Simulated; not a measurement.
Results of a calculation; reference values are marked as such.
All-electron atom: the protactinium ion Pa4+ in [Xe] 4f14 5d10 5f1 6s1.75 6p6 7s0.25 (fractional occupations, a model configuration). Level of theory: non-relativistic Kohn-Sham, PBE, spin-polarised, spherical densities, point nucleus; open shells are filled with parallel spins first (spin-orbit coupling, left out, can overturn this in heavy ions); relativity is left out, which matters for an element this heavy (a radial shooting solver on a logarithmic mesh with Libxc functionals).

Normalised radial functions P(r) = r R(r), r in bohr:

r	6s up	6p up
0.002621	0.0673	0.0050
0.00358	0.0835	0.0089
0.00493	0.1000	0.0158
0.006736	0.1120	0.0271
0.009202	0.1135	0.0450
0.01257	0.0953	0.0715
0.01717	0.0483	0.1064
0.02346	-0.0302	0.1437
0.03205	-0.1233	0.1666
0.04379	-0.1832	0.1450
0.05983	-0.1409	0.0496
0.08173	0.0320	-0.1080
0.1117	0.2280	-0.2281
0.1525	0.2132	-0.1555
0.2101	-0.1106	0.1354
0.287	-0.3640	0.3295
0.3921	-0.1009	0.0984
0.5356	0.4306	-0.3691
0.7317	0.4257	-0.4344
0.9997	-0.2827	0.1323
1.366	-0.8973	0.7634
1.866	-0.8366	0.8642
2.549	-0.3941	0.5036
3.482	-0.0936	0.1573
4.757	-0.0097	0.0234
6.499	-0.0003	0.0013
8.879	0.0000	0.0000

6s up: eigenvalue -70.856 eV, 5 radial nodes at r = 0.0211, 0.0780, 0.192, 0.415, 0.898 bohr, <r> = 1.65 bohr, 90 % of the charge inside 2.32 bohr. 6p up: eigenvalue -56.518 eV, 4 radial nodes at r = 0.0665, 0.184, 0.419, 0.944 bohr, <r> = 1.82 bohr, 90 % of the charge inside 2.57 bohr.

The calculation behind this took 0.37 s of wall time on one thread (processor not recorded).
